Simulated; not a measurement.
Question: These are the eigenvalues of the occupied orbitals of an atom or ion with whole-number occupations (hartree). Method: Dirac Kohn-Sham, BLYP, spin-unpolarised, spherical densities, finite nucleus; Fermi nuclear charge, rms radius of each element as measured or else 0.836 A^(1/3) + 0.57 fm; computed with a radial shooting solver on a logarithmic mesh with Libxc functionals.

| orbital | eigenvalue |
|---|---|
| 1s1/2 | -3420.879 |
| 2s1/2 | -618.2228 |
| 2p1/2 | -594.6542 |
| 2p3/2 | -504.3706 |
| 3s1/2 | -151.2236 |
| 3p1/2 | -140.4860 |
| 3p3/2 | -120.2015 |
| 3d3/2 | -102.5409 |
| 3d5/2 | -98.25627 |
| 4s1/2 | -36.36813 |
| 4p1/2 | -31.66399 |
| 4p3/2 | -26.62872 |
| 4d3/2 | -18.95994 |
| 4d5/2 | -18.02004 |
| 4f5/2 | -8.04291 |
| 5s1/2 | -7.82337 |
| 4f7/2 | -7.82271 |
| 5p1/2 | -6.15069 |
| 5p3/2 | -5.12611 |
| 5d3/2 | -2.72340 |
| 5d5/2 | -2.58458 |
| 6s1/2 | -1.78206 |
| 6p1/2 | -1.34574 |
| 6p3/2 | -1.18758 |

Which element is it, and in what charge state? The configuration may be excited. Open shells, if any, are shared by 2j + 1.

Answer: Z = 84, polonium, charge +3: Po3+ in [Xe] 4f14 5d8 6s2 6p3. The list shows which subshells hold electrons but not how many an open one holds; the 1s level, -3420.9 hartree, gives Z - s = 82.7 by -(Z - s)^2/2, which with screening and relativity narrows Z to a few neighbours, and the depths of the outer levels then fix element, charge and occupations together.

Time and hardware: the run behind this took 0.18 s of wall time on one thread (processor not recorded).
